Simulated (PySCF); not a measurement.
# Level sweep

Species: C₃H₉BO.
InChI=1S/C3H9BO/c1-4(2)3-5/h5H,3H2,1-2H3

PySCF, dipoles from the SCF density, polarisabilities from static response with core orbitals frozen. One conformer (not necessarily the lowest) at the PBE0-D3(BJ)/def2-SVP geometry, without solvent, vibrations or thermal averaging.

The anisotropy is √(½[(α1 − α2)² + (α2 − α3)² + (α3 − α1)²]).

```tsv
level	μ (D)	α (Å³)	anisotropy (Å³)
LDA/def2-SVPD	1.412	9.21	2.58
PBE/def2-SVPD	1.364	9.05	2.50
B3LYP/def2-SVPD	1.439	8.68	2.22
PBE0/def2-SVPD	1.433	8.59	2.20
BHandHLYP/def2-SVPD	1.511	8.26	1.96
CAM-B3LYP/def2-SVPD	1.489	8.51	2.06
wB97X-D/def2-SVPD	1.464	8.50	2.05
LC-wPBE/def2-SVPD	1.506	8.27	1.94
HF/def2-SVPD	1.586	7.85	1.66
PBE0/6-31G*	1.420	7.04	2.03
PBE0/6-31+G*	1.586	7.94	2.10
PBE0/def2-SVP	1.409	7.27	2.01
PBE0/aug-cc-pVDZ	1.388	8.77	2.31
PBE0/def2-TZVP	1.424	8.25	2.20
PBE0/def2-TZVPD	1.387	8.74	2.27
```

The dipole runs from 1.36 D (PBE/def2-SVPD) to 1.59 D (PBE0/6-31+G*). No reference polarisability is at hand; against PBE0 in the largest diffuse basis at hand (def2-TZVPD) the other PBE0 rows deviate by 6-31G* -19%, 6-31+G* -9%, def2-SVP -17%, def2-SVPD -2%, aug-cc-pVDZ 0%, def2-TZVP -6%. In one basis (def2-SVPD) the functionals order the polarisability from HF (lowest) to LDA (highest), a spread of 17%. With PBE0 the polarisability is 7.52 Å³ without diffuse functions (mean of 6-31G*, def2-SVP and def2-TZVP) and 8.51 Å³ with them (mean of 6-31+G*, def2-SVPD, aug-cc-pVDZ and def2-TZVPD).


Run times: 15 timed runs behind this (inputs of 14 atoms) took 7.4 s to 2.9 min of wall time each (median 79 s), on one thread of Arm Neoverse V1. Of these: TDDFT PBE0/6-31G*, 7.4 s; TDDFT HF/def2-SVPD, 16 s; TDDFT PBE0/def2-TZVPD, 53 s; TDDFT wB97X-D/def2-SVPD, 91 s; TDDFT B3LYP/def2-SVPD, 1.7 min; TDDFT LC-wPBE/def2-SVPD, 2.9 min. This isn't a like-for-like benchmark. The hosts were shared with other jobs.
